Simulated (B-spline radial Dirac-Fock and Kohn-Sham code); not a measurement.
**Photoemission from Pu at 1470 eV, detector at θ = 90°, φ = 0°**

System: atomic plutonium, [Rn] 5f6 7s2. Level of theory: Dirac-Hartree-Slater photoionisation with a Latter tail; cross sections with all multipoles, angular parameters from the dipole term and its interference with E2; a B-spline atomic structure program. Thresholds are tabulated edges, those marked * orbital energies of the model. For linearly polarised light dσ/dΩ = σ/(4π) [1 + β P₂(cos θ) + (δ + γ cos²θ) sin θ cos φ], with θ from the polarisation vector and φ the angle between the beam and the projection of the electron momentum on the plane normal to the polarisation. The dipole factor is 1 + βP₂ and the non-dipole term is the rest of the bracket. Open shells are filled statistically over j.

```csv
subshell,threshold (eV),σ (kb),β,γ,δ,dipole factor,non-dipole term,dσ/dΩ (kb/sr)
4p1/2,1380.0,21.1,-0.34,-0.52,0.298,1.170,+0.298,2.47
4p3/2,1123.0,113,0.56,0.23,0.117,0.719,+0.117,7.53
4d3/2,846.0,161,0.47,0.19,0.080,0.763,+0.080,10.8
4d5/2,798.0,248,0.83,0.21,0.052,0.587,+0.052,12.6
4f5/2,436.0,335,0.89,0.01,0.047,0.557,+0.047,16.1
4f7/2,424.0,427,0.91,0.01,0.049,0.545,+0.049,20.2
5s,350.0,10.6,1.57,0.70,0.002,0.215,+0.002,0.183
5p1/2,283.0,9.37,1.29,0.65,0.000,0.355,0.000,0.265
5p3/2,213.0,33.0,1.25,0.34,0.005,0.373,+0.005,0.992
5d3/2,113.0,35.3,1.02,0.09,0.000,0.491,0.000,1.38
5d5/2,102.0,52.0,1.26,0.05,0.001,0.369,+0.001,1.53
5f5/2,6.74*,11.4,1.06,0.06,0.045,0.469,+0.045,0.465
5f7/2,5.56*,14.1,1.07,0.07,0.047,0.464,+0.047,0.571
6s,52.59*,2.35,1.61,0.63,0.001,0.195,+0.001,0.0366
6p1/2,33.38*,1.78,1.40,0.59,-0.009,0.301,-0.009,0.0414
6p3/2,22.85*,5.25,1.32,0.31,-0.002,0.339,-0.002,0.141
7s,5.21*,0.203,1.62,0.62,0.000,0.192,0.000,0.00312
```

Values without a named source are computed, but for edge energies of neutral atoms, which are taken from tables.
